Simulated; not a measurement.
Molecule: sum formula LiO$_{4}$H$_{8}$, charge 1, multiplicity 1. It need not be the lowest isomer of its formula. 
Structure (B3LYP-D3(BJ)/def2-TZVP minimum search):
```
Li
O 1 1.9409
H 2 0.9637 1 128.29
H 2 0.9639 3 106.43 1 174.97
O 1 1.9409 2 110.27 3 -79.26
H 5 0.9637 1 128.29 2 -161.71
H 5 0.9639 6 106.43 1 -174.97
O 1 1.9409 2 107.88 3 41.23
H 8 0.9637 1 128.29 2 41.23
H 8 0.9639 9 106.43 1 174.97
O 1 1.9409 2 110.27 3 161.71
H 11 0.9637 1 128.29 2 79.26
H 11 0.9639 12 106.43 1 -174.97
```
Charge +1, spin multiplicity 1.

Parts of the frozen-core correlation energy in def2-SVP (hartree). Frozen orbitals: 5; correlated occupied orbitals by spin: 16 and 16; virtual: 84 and 84. Spin-orbit coupling is left out. No relativistic terms.

```csv
term,value
reference (HF),-311.27342
MP2 opposite-spin,-0.60808
MP2 same-spin,-0.20589
CCSD correlation,-0.84966
(T),-0.01282
T1 diagnostic,0.008
largest doubles amplitude,0.012
```
